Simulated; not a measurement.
All-electron atom: At in [Hg] 6p(1/2: 2, 3/2: 3). Method: Dirac Kohn-Sham, BLYP, spin-unpolarised, spherical densities, finite nucleus; Fermi nuclear charge, rms radius 5.5391 fm; computed with a radial shooting solver on a logarithmic mesh with Libxc functionals.

Normalised radial functions P(r) = r R(r) (large component), r in bohr:

```
   r/bohr * 5p3/2 (the largest magnitude, 1.23, reaches the edge; | marks zero)
 0.000689                             *
0.0009413                             *
 0.001276                             *
 0.001729                             *
 0.002362                             *
 0.003201                             *
 0.004339                             |*
 0.005927                             |*
 0.008033                             | *
  0.01089                             |  *
  0.01487                             |   *
  0.02016                             |     *
  0.02732                             |      *
  0.03732                             |      *
  0.05058                             |    *
  0.06855                             *
  0.09365                      *      |
   0.1269                   *         |
    0.172                        *    |
    0.235                             |       *
   0.3185                             |              *
   0.4351                             |    *
   0.5897              *              |
   0.7991  *                          |
    1.092       *                     |
     1.48                   *         |
    2.005                          *  |
     2.74                             *
    3.713                             *
    5.032                             *
    6.874                             *
    9.316                             *
```

5p3/2: eigenvalue -108.18 eV, 3 radial nodes at r = 0.0688, 0.196, 0.471 bohr, <r> = 0.921 bohr, 90 % of the charge inside 1.32 bohr.

The calculation behind this took 3.7 s (wall time) on one thread (processor not recorded).
